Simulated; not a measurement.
All-electron atom: Rh2+ in [Kr] 4d7 (the NIST ground configuration).

Method: scalar-relativistic Kohn-Sham, PBEsol, spin-unpolarised, spherical densities, finite nucleus; Fermi nuclear charge, rms radius 4.4945 fm; computed with a radial shooting solver on a logarithmic mesh with Libxc functionals.

Energy parts (eV):
| part | energy |
|---|---|
| total | -130088.141 |
| kinetic | 134712.876 |
| electron-nucleus | -313179.787 |
| Hartree | 52065.597 |
| exchange-correlation | -3686.827 |

Orbitals (lengths in bohr, moments of r in powers of bohr; <r^-3> diverges for s and p1/2):
orbital,occ.,eigenvalue (eV),<r^-3>,<r^2>,<r^4>
1s,2,-23045.66,-,0.001439,5.374e-06
2s,2,-3359.407,-,0.02376,0.0009707
2p,6,-3013.569,3242,0.01870,0.0006951
3s,2,-617.4083,-,0.1749,0.04707
3p,6,-503.7187,564.4,0.1774,0.05087
3d,10,-321.7623,76.50,0.1641,0.05102
4s,2,-103.3641,-,1.083,1.766
4p,6,-71.1853,89.95,1.323,2.760
4d,7,-25.7363,7.117,2.492,11.72

The highest occupied level is 4d at -25.736 eV. The electron density at the nucleus is 1.236e+05 e/bohr^3 (large components only). The density falls to 0.001 e/bohr^3 at r = 3.42 bohr.

The calculation behind this took 0.11 s (wall time) on one thread (processor not recorded).
